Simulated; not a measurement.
The numbers below are computed, except where a source is named.
Polarisability of neutral plutonium, [Rn] 5f6 7s2, at imaginary frequency. Level of theory: scalar-relativistic Kohn-Sham, LDA (Slater exchange, Perdew-Wang correlation), spin-polarised, spherical densities, finite nucleus; open shells are filled with parallel spins first (spin-orbit coupling, left out, can overturn this in heavy ions); Fermi nuclear charge, rms radius 5.8948 fm (a radial shooting solver on a logarithmic mesh with Libxc functionals). Response by self-consistent Sternheimer equations with the Hartree and adiabatic LDA kernel, the relativistic mass of each level held fixed and spin-orbit coupling left out.

w (hartree),alpha1(iw) (bohr^3)
0.00266,142.1
0.0143,140.5
0.0360,132.2
0.0697,111.6
0.118,81.49
0.186,53.00
0.280,32.97
0.413,20.74
0.605,13.41
0.892,8.690
1.35,5.383
2.12,3.025
3.59,1.455
6.94,0.5340
17.5,0.1178

Static values: alpha1 = 142.1 bohr^3 (21.06 angstrom^3; uncoupled 302.5). Recommended static value: 132 bohr^3 (Schwerdtfeger and Nagle, 2023 table).

The calculation behind this took 4.4 s (wall time) on one thread (processor not recorded).
